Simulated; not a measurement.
Reactions of CH4BrNOSi (`N[SiH](Br)C=O`).

Calculated with an electronic-structure code (gas phase, PBE0-D4/def2-TZVP geometries, no zero-point term in ΔE). CCSD(T)/CBS adds triple-zeta CCSD(T) − MP2 to the extrapolated MP2 energy (def2 sets, frozen cores). This one scheme is used for every species. DFT in def2-TZVPP. def2 core potentials past Kr. For Br, Sn outer-core shells are correlated without core-valence functions, which leaves a few kJ/mol of doubt a bond. Scalar relativity is left out up to krypton. One conformer a species, not always the lowest.

```csv
reaction,CCSD(T)/CBS(def2) (kJ/mol)
`N[SiH](Br)C=O` + `FCCl` → `N[SiH](F)Br` + `O=CCCl`,-233
`N[SiH](Br)C=O` + `N[SiH](Cl)CCl` → `N[SiH](C=O)CCl` + `N[SiH](Cl)Br`,?
`N[SiH](Br)C=O` + `C[SiH](O)S` → `C[SiH](N)Br` + `O=C[SiH](O)S`,-2
`N[SiH](Br)C=O` + `FCc1ccccc1` → `N[SiH](Br)CF` + `O=Cc1ccccc1`,-35
`N[SiH](Br)C=O` + CH₄ → `C[SiH](N)Br` + `C=O`,-15
`N[SiH](Br)C=O` + `C[NH][SnH2][O]C` → `CO[SiH](N)Br` + `C[NH][SnH2][CH]=O`,?
```

**Question.** Fill in the missing values. (An estimate is asked.)

**Answer.** The program gave: `N[SiH](Br)C=O` + `N[SiH](Cl)CCl` → `N[SiH](C=O)CCl` + `N[SiH](Cl)Br`: +13.5 kJ/mol; `N[SiH](Br)C=O` + `C[NH][SnH2][O]C` → `CO[SiH](N)Br` + `C[NH][SnH2][CH]=O`: -68.7 kJ/mol.

Largest T1 diagnostic: 0.015, for `C=O`.

Wall-clock times of runs on species here: PBE0-D4/def2-TZVP vibrational analysis (10 runs), 1.7 s to 10 min each. They ran on 2 to 4 threads of various AMD EPYC and Arm Neoverse processors (where recorded). Some shared hosts; development build.
